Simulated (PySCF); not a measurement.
Level of theory: PBE0 in PySCF with At def2-TZVP with ECP60, F def2-TZVP; scalar-relativistic core potentials, no spin–orbit coupling; density-fitted integrals. Open shells, if any, are unrestricted.

Q: What shape and geometry does isolated singlet AtF3 take (every ligand bound to At)?

A: Counting electrons, astatine keeps 4 of its valence electrons outside its bonds, so the VSEPR class is AX3E2 and the expected shape is T-shaped (C2v), as computed. The lowest minimum found is a singlet of C2v symmetry with At–F 1.950 Å, At–F 2.033 Å (×2); F–At–F 85.6° (×2), F–At–F 171.2°. Its harmonic wavenumbers are 123 (a1), 176 (b1), 245 (b2), 550 (b2), 558 (a1), 631 (a1) cm⁻¹ and its dipole moment is 2.79 D.

Spin–orbit coupling, left out here, can matter for elements this heavy.

The PySCF run behind this (4 atoms in its input) needed 40 s on 4 threads (processor not recorded).
